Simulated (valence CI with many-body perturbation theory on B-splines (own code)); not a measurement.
# E1 line list for Bh²⁶⁺

Level of theory: configuration interaction combined with many-body perturbation theory (CI+MBPT): three valence electrons over a frozen Dirac-Fock core [Xe] 4f14 5d10, radial functions for each j: 7 s, 7 p, 7 d, 7 f, 4 g, 2 h, with the one-electron correlation potential Σ1, the two-electron term Σ2, the three-electron term Σ3, Breit, model QED; selected CI, second order for the rest, scaled by the run's own slope (own B-spline code, finite nucleus).

The last digits are not significant, and no measured levels were compared; by estimate large intervals hold to a few tenths of a per cent, small ones and those within an open d or f shell to about a per cent. Excitations out of the core, of the other parity, are not computed and may begin above about 142 eV (a cautious bound); beyond it only levels of the ground parity were kept, without lifetimes. The start configuration was taken from a lighter ion of the sequence.

Lines 51 to 100 of 518 in falling wavelength, among levels below 142.17 eV, chosen from the strongest by gf and those to the six lowest levels. Wavelengths and rates use the calculated energies. Electric multipoles are in the length gauge, E1 and E2 with the static RPA response of the core. Weak lines are less certain than strong ones. Lines between different terms over intervals too small for the method are left out, as are lines whose strength nearly cancels. The highest levels of a list are the least certain.

Levels are named by their leading jj configuration (3d3/2^4 stands for four electrons in 3d with j = 3/2), which in mixed levels can hold well under half, so a name can repeat and another be missing. Letters in brackets count levels of one name in rising energy.

| λ vac (nm) | Upper | Lower | A (s⁻¹) | S (a.u.) |
| --- | --- | --- | --- | --- |
| 28.37 | (5f5/2 5f7/2 6p1/2) J=1/2 | (5f5/2 5f7/2 6s) J=3/2 [a] | 4.54e+09 | 1.02e-01 |
| 28.32 | (5f7/2^2 6p1/2) J=7/2 | (5f7/2^2 6s) J=9/2 | 1.10e+10 | 9.85e-01 |
| 28.29 | (5f5/2 5f7/2 6p1/2) J=5/2 [a] | (5f5/2 5f7/2 6s) J=7/2 [a] | 7.01e+09 | 4.70e-01 |
| 28.28 | (5f7/2^2 6p1/2) J=3/2 | (5f7/2^2 6s) J=5/2 | 1.23e+10 | 5.47e-01 |
| 28.26 | (5f5/2^2 6p1/2) J=7/2 | (5f5/2^2 6s) J=9/2 | 1.01e+10 | 9.00e-01 |
| 28.24 | (5f7/2^2 6p1/2) J=1/2 | (5f7/2^2 6s) J=1/2 | 1.45e+10 | 3.23e-01 |
| 28.23 | (5f5/2 5f7/2 6p1/2) J=5/2 [b] | (5f5/2 5f7/2 6s) J=5/2 [b] | 6.13e+09 | 4.08e-01 |
| 28.22 | (5f5/2 5f7/2 6p1/2) J=5/2 [b] | (5f5/2 5f7/2 6s) J=3/2 [a] | 4.53e+09 | 3.02e-01 |
| 28.19 | (5f5/2 5f7/2 6p1/2) J=7/2 [b] | (5f5/2 5f7/2 6s) J=5/2 [a] | 3.41e+09 | 3.02e-01 |
| 28.08 | (5f5/2 5f7/2 6p1/2) J=7/2 [b] | (5f5/2 5f7/2 6s) J=9/2 [b] | 3.31e+09 | 2.89e-01 |
| 28.06 | (6s 6p1/2^2) J=1/2 | (6s^2 6p1/2) J=1/2 | 1.18e+10 | 2.56e-01 |
| 28.04 | (5f7/2^2 6p1/2) J=5/2 | (5f7/2^2 6s) J=5/2 | 6.63e+09 | 4.33e-01 |
| 28.03 | (5f5/2 5f7/2 6p1/2) J=3/2 [b] | (5f5/2 5f7/2 6s) J=3/2 [b] | 5.85e+09 | 2.54e-01 |
| 27.99 | (5f5/2 5f7/2 6p1/2) J=11/2 [b] | (5f5/2 5f7/2 6s) J=13/2 | 1.02e+10 | 1.32e+00 |
| 27.91 | (5f5/2^2 6p1/2) J=3/2 | (5f5/2^2 6s) J=3/2 | 2.80e+09 | 1.20e-01 |
| 27.89 | (5f7/2^2 6p1/2) J=13/2 | (5f7/2^2 6s) J=13/2 | 6.27e+09 | 9.40e-01 |
| 27.86 | (5f7/2^2 6p1/2) J=9/2 | (5f7/2^2 6s) J=9/2 | 6.13e+09 | 6.54e-01 |
| 27.83 | (5f5/2 5f7/2 6p1/2) J=9/2 [b] | (5f5/2 5f7/2 6s) J=7/2 [a] | 2.07e+09 | 2.20e-01 |
| 27.60 | (5f5/2^2 6p1/2) J=7/2 | (5f5/2^2 6s) J=7/2 | 4.56e+09 | 3.78e-01 |
| 27.55 | (5f5/2^2 6p1/2) J=5/2 | (5f5/2^2 6s) J=7/2 | 2.54e+07 | 1.57e-03 |
| 27.51 | (5f5/2 6p1/2^2) J=5/2 | (5f5/2 6s 6p1/2) J=5/2 [b] | 1.10e+10 | 6.79e-01 |
| 27.44 | (5f5/2 5f7/2 6p1/2) J=9/2 [b] | (5f5/2 5f7/2 6s) J=11/2 [a] | 3.47e+09 | 3.54e-01 |
| 27.39 | (5f5/2 6p1/2^2) J=5/2 | (5f5/2 6s 6p1/2) J=3/2 | 7.08e+09 | 4.31e-01 |
| 27.35 | (5f5/2 5f7/2 6p1/2) J=7/2 [b] | (5f5/2 5f7/2 6s) J=9/2 [a] | 2.84e+09 | 2.30e-01 |
| 27.30 | (5f7/2 6p1/2^2) J=7/2 | (5f7/2 6s 6p1/2) J=7/2 [b] | 1.16e+10 | 9.35e-01 |
| 27.19 | (5f7/2 6p1/2^2) J=7/2 | (5f7/2 6s 6p1/2) J=5/2 | 7.62e+09 | 6.05e-01 |
| 27.05 | (6s 6p1/2 6p3/2) J=3/2 [b] | (6s^2 6p3/2) J=3/2 | 6.94e+09 | 2.71e-01 |
| 27.04 | (6s 6p1/2 6p3/2) J=1/2 | (6s^2 6p3/2) J=3/2 | 7.87e+09 | 1.53e-01 |
| 27.03 | (5f7/2 6s 6p1/2) J=7/2 [a] | (5f5/2 6s^2) J=5/2 | 1.18e+08 | 9.22e-03 |
| 26.96 | (5f5/2 6p1/2^2) J=5/2 | (5f5/2 6s 6p1/2) J=7/2 | 1.52e+10 | 8.83e-01 |
| 26.86 | (5f7/2 6p1/2^2) J=7/2 | (5f7/2 6s 6p1/2) J=9/2 | 1.49e+10 | 1.14e+00 |
| 26.10 | (5f5/2 5f7/2 6p1/2) J=7/2 [a] | (5f5/2^2 6s) J=5/2 | 3.43e+08 | 2.41e-02 |
| 25.84 | (5f5/2 5f7/2 6p1/2) J=5/2 [a] | (5f5/2^2 6s) J=5/2 | 1.46e+08 | 7.48e-03 |
| 25.55 | (5f5/2 5f7/2 6p1/2) J=11/2 [a] | (5f5/2^2 6s) J=9/2 | 6.49e+08 | 6.41e-02 |
| 25.51 | (5f5/2 5f7/2 6p1/2) J=9/2 [a] | (5f5/2^2 6s) J=9/2 | 1.65e+08 | 1.35e-02 |
| 25.42 | (5f5/2^2 6p1/2) J=1/2 | (5f5/2^2 6s) J=3/2 | 6.01e+07 | 9.75e-04 |
| 25.28 | (5f5/2 5f7/2 6p1/2) J=7/2 [a] | (5f5/2^2 6s) J=9/2 | 4.16e+07 | 2.65e-03 |
| 25.21 | (5f7/2 6s 6p1/2) J=5/2 | (5f5/2 6s^2) J=5/2 | 1.63e+08 | 7.75e-03 |
| 25.18 | (5f5/2 5f7/2 6p1/2) J=7/2 [b] | (5f5/2^2 6s) J=5/2 | 3.41e+08 | 2.15e-02 |
| 25.12 | (5f7/2 6s 6p1/2) J=7/2 [b] | (5f5/2 6s^2) J=5/2 | 1.71e+08 | 1.07e-02 |
| 24.97 | (5f5/2 5f7/2 6p1/2) J=9/2 [a] | (5f5/2^2 6s) J=7/2 | 1.10e+07 | 8.46e-04 |
| 24.72 | (5f5/2 5f7/2 6p1/2) J=3/2 [a] | (5f5/2^2 6s) J=5/2 | 9.92e+07 | 2.96e-03 |
| 24.67 | (5f5/2 5f7/2 6p1/2) J=9/2 [b] | (5f5/2^2 6s) J=9/2 | 1.69e+08 | 1.25e-02 |
| 24.50 | (5f5/2 5f7/2 6p1/2) J=5/2 [a] | (5f5/2^2 6s) J=7/2 | 8.14e+06 | 3.54e-04 |
| 24.41 | (5f5/2 5f7/2 6p1/2) J=7/2 [b] | (5f5/2^2 6s) J=9/2 | 1.41e+07 | 8.09e-04 |
| 24.33 | (5f5/2 5f7/2 6p1/2) J=3/2 [a] | (5f5/2^2 6s) J=3/2 | 1.00e+07 | 2.85e-04 |
| 24.20 | (5f5/2 5f7/2 6p1/2) J=5/2 [b] | (5f5/2^2 6s) J=5/2 | 3.47e+07 | 1.46e-03 |
| 24.16 | (5f5/2 5f7/2 6p1/2) J=9/2 [b] | (5f5/2^2 6s) J=7/2 | 6.96e+07 | 4.85e-03 |
| 23.93 | (5f5/2 5f7/2 6p1/2) J=1/2 | (5f5/2^2 6s) J=3/2 | 3.35e+07 | 4.53e-04 |
| 23.91 | (5f5/2 5f7/2 6p1/2) J=7/2 [b] | (5f5/2^2 6s) J=7/2 | 2.57e+07 | 1.39e-03 |

The calculation behind this took 2 min on one thread of Intel Xeon at 2.3 GHz. The host was shared with other jobs, which can slow a run.
